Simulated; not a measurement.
Abstraction of Cl: GeH(CH3)Cl2 + MgH → GeH(CH3)Cl + MgHCl

Species: GeH(CH3)Cl2, singlet; MgH, doublet; GeH(CH3)Cl, doublet; MgHCl `[MgH][Cl]`, singlet. A radical takes Cl: the energy is the difference in strength between the Ge–Cl bond broken and the Mg–Cl bond made.

Shapes, held fixed at every level: PBE0-D4/def2-TZVP. Programs: an electronic-structure code. The zero-point and thermal change to 298 K, harmonic and unscaled (PBE0-D4/def2-TZVP), is -0.5 kJ/mol.

(1) Estimate ΔH(298 K) of this reaction.

Answers

(1) The highest level, CCSD(T)/def2-TZVPP, gives ΔH(298 K) = -51.9 kJ/mol; the levels span -63.2 to -50.6. The column of differences is taken from that level and isn't an error. No measured value is set beside it here. Open shells run unrestricted. Relativity is left out for Ge. Outer-core shells of Ge, Mg are correlated, in sets that cover them unevenly.

```tsv
level	kind	ΔH(298 K) (kJ/mol)	less CCSD(T)/def2-TZVPP
r2SCAN-D4/def2-TZVPP	meta-GGA	-60.7	-8.8
B3LYP-D4/def2-TZVPP	global hybrid	-60.4	-8.5
PBE0-D4/def2-TZVPP	global hybrid	-50.6	+1.3
r2SCAN0-D4/def2-TZVPP	global hybrid	-59.1	-7.2
CCSD/def2-SVP	coupled cluster or CI	-63.2	-11.3
CCSD/def2-TZVPP	coupled cluster or CI	-55.0	-3.1
CCSD(T)/def2-TZVPP	coupled cluster or CI	-51.9	0.0
```

Run times: 22 timed runs behind this (inputs of 2 to 8 atoms) took 0.5 s to 2.4 min of wall time each (median 2.5 s), on 2 to 4 threads of AMD EPYC 7R13 or AMD EPYC 9R45 (where recorded). Some hosts were shared, and the program was a development build.
